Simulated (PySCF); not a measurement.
Compound: C₅H₁₃B₂F.
Z-matrix (Å and degrees, PBE0-D3(BJ)/def2-SVP geometry), rows numbered from 1:
```
C 
C   1  1.5206
C   2  1.5272  1  113.42
C   3  1.5419  2  111.55  1  -174.39
B   3  1.5733  2  117.10  1    66.95
C   5  1.5667  3  123.99  2    26.68
B   6  1.5566  5  106.34  3    97.42
F   7  1.3291  6  119.47  5  -101.49
H   1  1.1023  2  111.57  3   -59.91
H   1  1.1020  2  111.10  3    59.63
H   1  1.1006  2  111.78  3   179.78
H   2  1.1048  1  109.27  3  -122.21
H   2  1.1048  1  109.87  3   122.77
H   3  1.1060  2  108.86  1   -56.58
H   4  1.1015  3  112.44  2   179.35
H   4  1.1028  3  111.47  2   -59.52
H   4  1.1022  3  110.53  2    59.28
H   5  1.2151  3  117.60  2  -161.13
H   6  1.0995  5  113.72  3   -24.37
H   6  1.1042  5  107.61  3  -149.24
H   7  1.2114  6  124.19  5    76.93
```

Linear response at PBE0/def2-SVPD (PySCF, frozen core in the response, non-relativistic).

Static isotropic polarisability: 89.17 au (13.21 Å³), principal values 82.0, 88.5, 97.1 au.

Question: What is the polarisability at 1064 nm and at the sodium D line?

Answer: 89.84 au at 1064 nm (+0.8 %), 91.42 au at 589.3 nm (+2.5 %). The rise at 589.3 nm is 3.36 times that at 1064 nm; a pure ω² law gives 3.26. The lowest singlet lies at 236 nm, shorter than both wavelengths.

Question: What is the isotropic C6 coefficient between two such molecules, C6 = (3/π)∫α(iω)² dω?

Answer: 3409 au (Eh·bohr⁶) by a ten-point quadrature over imaginary frequencies, which is 2040 eV·Å⁶ or 197 J·nm⁶/mol.

Question: Which effective excitation energy ω̄ makes London's formula C6 = (3/4)α²ω̄ exact here?

Answer: ω̄ = 4·C6/(3α²) = 0.572 Eh = 15.6 eV. A one-pole form α(ω) = α/(1 − ω²/ω̄²) fitted to the 1064 nm value gives 13.5 eV.

Question: How anisotropic is the static polarisability, by Δα² = ½[(α1 − α2)² + (α2 − α3)² + (α3 − α1)²]?

Answer: Δα = 13.1 au, or 0.15 of the isotropic value.

Question: What three-body coefficient follows from the one-pole estimate C9 = (3/4)·α·C6?

Answer: 228000 au. This is an estimate from the two numbers above, not a computed integral.

Question: What molar refraction at the D line follows from R = (4π/3)·N_A·α′, with α′ the polarisability volume?

Answer: α′ = 13.55 Å³ gives R = 34.17 cm³/mol, for isolated, non-vibrating species.

Question: What n − 1 at the D line would an ideal gas of it have at 273.15 K and 1 atm (2.6868 × 10¹⁹ cm⁻³), by n − 1 = 2π·N·α′?

Answer: 22.87 × 10⁻⁴, a formal value whether or not that pressure can be reached.

One conformer stands for the species.

Time and hardware: the TDDFT PBE0/def2-SVPD run behind this (21 atoms in its input) needed 1.7 min (wall time) on one thread of Intel Xeon at 2.7 GHz, with a peak memory of 1.1 GiB. The host was shared with other jobs, which can slow a run.
